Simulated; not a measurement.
Results at the PBE0-D4/def2-TZVP geometry: HOMO–LUMO gap (ωB97M-V/def2-TZVPP) 11.02 eV; HOMO energy (ωB97M-V/def2-TZVPP) -10.53 eV; HOMO energy (B3LYP/def2-TZVPP) -7.90 eV.

Each molecule was computed in one conformer, which needn't be the lowest.

Question: Which molecule gave them?
A. `C[O][SnH]([OH])[Br]`
B. `C[O][SnH]([SH])[O]C`
C. `[NH2][SnH2][Cl]`
D. `[Cl][Sn]([Cl])([Cl])[I]`

Answer: A. The others give `[NH2][SnH2][Cl]`: 11.27, -10.12, -7.53; `C[O][SnH]([SH])[O]C`: 10.94, -9.94, -7.44; `[Cl][Sn]([Cl])([Cl])[I]`: 9.31, -10.71, -8.30.

B3LYP here is the variant with VWN-RPA as its local correlation; programs differ in this.

Wall-clock time of a run on species here: PBE0-D4/def2-TZVP vibrational analysis, 84 s. It ran on 4 threads of Arm Neoverse V1. Shared host; development build.
